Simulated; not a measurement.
The numbers below are computed, except where a source is named.
Orbital eigenvalues (eV) of the radium ion Ra2+, [Rn], at several levels of relativity; Dirac values are averaged over j with weights 2j + 1. Spin-unpolarised spherical Kohn-Sham, LDA (Slater exchange, Perdew-Wang correlation), point nucleus unless stated (finite: rms radius 5.7211 fm), a radial shooting solver on a logarithmic mesh with Libxc functionals. A level marked "c x" has the speed of light scaled by that factor and shares open shells by 2j + 1; other Dirac levels either fill j = l - 1/2 first or share by 2j + 1.

shell	non-rel.	scalar-rel.	scalar-rel., finite nucleus	Dirac, low j first	change of magnitude, last against first (%)
3s	-3892.8	-4761.0	-4756.4	-4744.8	+21.89
3p	-3634.0	-3914.6	-3914.8	-3957.4	+8.90
3d	-3149.2	-3130.4	-3130.6	-3120.0	-0.93
4s	-951.03	-1176.7	-1175.4	-1172.3	+23.27
4p	-833.90	-899.79	-899.86	-911.01	+9.25
4d	-615.85	-604.62	-604.68	-602.36	-2.19
4f	-315.79	-285.36	-285.40	-283.89	-10.10
5s	-205.77	-255.09	-254.80	-253.92	+23.40
5p	-162.44	-172.13	-172.15	-174.59	+7.48
5d	-88.215	-81.758	-81.773	-81.287	-7.85
6s	-39.930	-47.565	-47.513	-47.301	+18.46
6p	-28.471	-28.865	-28.870	-29.236	+2.69

Timing: 4 timed runs behind this took 0.13 to 0.2 s of wall time each, on one thread (processor not recorded).
